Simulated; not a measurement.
Reactions of BFH₄OSn (`[BH2][SnH]([OH])[F]`).

Calculated with an electronic-structure code (gas phase, PBE0-D4/def2-TZVP geometries, no zero-point term in ΔE). CCSD(T)/CBS adds triple-zeta CCSD(T) − MP2 to the extrapolated MP2 energy (def2 sets, frozen cores). This one scheme is used for every species, atoms too. DFT in def2-TZVPP. No spin–orbit coupling; open shells (•) take unrestricted orbitals. Spin–orbit coupling would lower the free atoms: a little for B, F, O; strongly for Sn. def2 core potentials past Kr. For Sn outer-core shells are correlated without core-valence functions, so the limit isn't a true one: a few kJ/mol of doubt a bond, and 10 to 20 or more in all where bonds break to atoms. One conformer a species, not always the lowest.

```json
{"reaction": "`[BH2][SnH]([OH])[F]` + H₂ → `[BH2][SnH2][OH]` + H–F", "PBE0-D4 (kJ/mol)": "48", "HF/CBS(def2) (kJ/mol)": "54", "MP2/CBS(def2) (kJ/mol)": "59", "CCSD(T)/CBS(def2) (kJ/mol)": "54"}
{"reaction": "`[BH2][SnH]([OH])[F]` + `COC(O)S` → `BSC(O)OC` + `[OH][SnH2][F]`", "PBE0-D4 (kJ/mol)": "-124", "HF/CBS(def2) (kJ/mol)": "-100", "MP2/CBS(def2) (kJ/mol)": "-118", "CCSD(T)/CBS(def2) (kJ/mol)": "-114"}
{"reaction": "`[BH2][SnH]([OH])[F]` + `C[Si](O)(O)O` → `BO[Si](C)(O)O` + `[OH][SnH2][F]`", "PBE0-D4 (kJ/mol)": "-141", "HF/CBS(def2) (kJ/mol)": "-152", "MP2/CBS(def2) (kJ/mol)": "-140", "CCSD(T)/CBS(def2) (kJ/mol)": "-140"}
{"reaction": "`[BH2][SnH]([OH])[F]` + H–F → `[OH][SnH]([F])[F]` + BH₃", "PBE0-D4 (kJ/mol)": "-52", "HF/CBS(def2) (kJ/mol)": "-83", "MP2/CBS(def2) (kJ/mol)": "-59", "CCSD(T)/CBS(def2) (kJ/mol)": "-58"}
{"reaction": "`[BH2][SnH]([OH])[F]` → B• + F• + 4 H• + O• + Sn•", "PBE0-D4 (kJ/mol)": "2445", "HF/CBS(def2) (kJ/mol)": "1760", "MP2/CBS(def2) (kJ/mol)": "2543", "CCSD(T)/CBS(def2) (kJ/mol)": "2502"}
{"reaction": "`[BH2][SnH]([OH])[F]` → `[BH2]`• + `[OH][SnH][F]`•", "PBE0-D4 (kJ/mol)": "297", "HF/CBS(def2) (kJ/mol)": "222", "MP2/CBS(def2) (kJ/mol)": "322", "CCSD(T)/CBS(def2) (kJ/mol)": "319"}
{"reaction": "`[BH2][SnH]([OH])[F]` → BH₃ + `[OH][Sn][F]`", "PBE0-D4 (kJ/mol)": "-40", "HF/CBS(def2) (kJ/mol)": "-54", "MP2/CBS(def2) (kJ/mol)": "-56", "CCSD(T)/CBS(def2) (kJ/mol)": "-46"}
{"reaction": "`[BH2][SnH]([OH])[F]` + `CCl` → `[OH][SnH]([F])[CH2]Cl` + BH₃", "PBE0-D4 (kJ/mol)": "25", "HF/CBS(def2) (kJ/mol)": "29", "MP2/CBS(def2) (kJ/mol)": "13", "CCSD(T)/CBS(def2) (kJ/mol)": "17"}
{"reaction": "`[BH2][SnH]([OH])[F]` + `CC(N)F` → `BNC(C)F` + `[OH][SnH2][F]`", "PBE0-D4 (kJ/mol)": "-147", "HF/CBS(def2) (kJ/mol)": "-144", "MP2/CBS(def2) (kJ/mol)": "-145", "CCSD(T)/CBS(def2) (kJ/mol)": "-144"}
{"reaction": "`[BH2][SnH]([OH])[F]` + `CCCF` → `BC(F)CC` + `[OH][SnH2][F]`", "PBE0-D4 (kJ/mol)": "2", "HF/CBS(def2) (kJ/mol)": "7", "MP2/CBS(def2) (kJ/mol)": "7", "CCSD(T)/CBS(def2) (kJ/mol)": "6"}
```

Largest T1 diagnostic: 0.018, for `[OH][SnH][F]`•.

Wall-clock times of runs on species here (2 to 13 atoms): PBE0-D4/def2-TZVPP single point (20 runs), 0.05 to 4 s each on 2 to 4 threads, plus one NVIDIA H100 GPU for 2 of the runs; PBE0-D4/def2-TZVP relaxation (20 runs), 0.15 s to 2.6 min each on 2 to 4 threads, plus one NVIDIA H100 GPU for 2 of the runs; CCSD(T)/def2-TZVPP single point (20 runs), 0.1 s to 4.4 min each on 2 to 4 threads, plus one NVIDIA H100 GPU for 3 of the runs; PBE0-D4/def2-TZVP vibrational analysis (16 runs), 0.15 s to 2.9 min each on 2 to 4 threads. They ran on various AMD EPYC, Arm Neoverse and Intel Xeon processors (where recorded). Some hosts and some GPUs were shared, so the times are rough. The program was a development build.
